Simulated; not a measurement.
Results of a calculation; reference values are marked as such.
Valence configurations of Bh III (all share [Rn]). Level of theory: scalar-relativistic Kohn-Sham, PBE, spin-polarised, spherical densities, finite nucleus; open shells are filled with parallel spins first (spin-orbit coupling, left out, can overturn this in heavy ions); Fermi nuclear charge, rms radius 5.97 fm (estimated from 0.836 A^(1/3) + 0.57 fm) (a radial shooting solver on a logarithmic mesh with Libxc functionals). Energies are relative to 5f14 6d4 7s1; eigenvalues in eV for spin up.

\begin{tabular}{lrrrrrr}
valence & E (eV) & moment (Bohr magnetons) & e(5f) & e(6d) & e(7p) & e(7s) \\ \hline
5f14 6d4 7s1 & 0.000 & 5 & -55.008 & -22.781 & - & -23.888 \\
5f12 6d6 7s1 & 75.259 & 7 & -67.865 & -25.598 & - & -25.086 \\
5f13.5 6d4.5 7s1 & 16.375 & 6 & -58.172 & -23.580 & - & -24.266 \\
5f14 6d4 7s0.5 7p0.5 & 4.849 & 5 & -55.979 & -23.535 & -14.707 & -24.464 \\
5f14 6d5 & 1.258 & 5 & -53.002 & -21.553 & - & - \\
5f14 6d3.5 7s1 7p0.5 & 4.427 & 5 & -57.010 & -24.154 & -14.992 & -24.925 \\
5f14 6d2.5 7s2 7p0.5 & 6.240 & 3 & -59.199 & -25.097 & -15.263 & -25.367 \\
5f12 6d4 7s1 7p2 & 96.321 & 9 & -76.117 & -31.692 & -17.798 & -29.454 \\
5f14 6d3 7s2 & 1.469 & 3 & -57.149 & -23.718 & - & -24.320 \\
5f14 6d3 7s1 7p1 & 9.162 & 5 & -59.015 & -25.503 & -15.736 & -25.938 \\
\end{tabular}

NIST lists [Rn] 5f14 6d4 7s1 as the ground configuration; this level of theory agrees among the configurations tried. The energies are those of spherical high-spin densities, not of single terms.

Run times: 10 timed runs behind this took 0.36 to 0.45 s of wall time each (median 0.39 s), on one thread (processor not recorded).
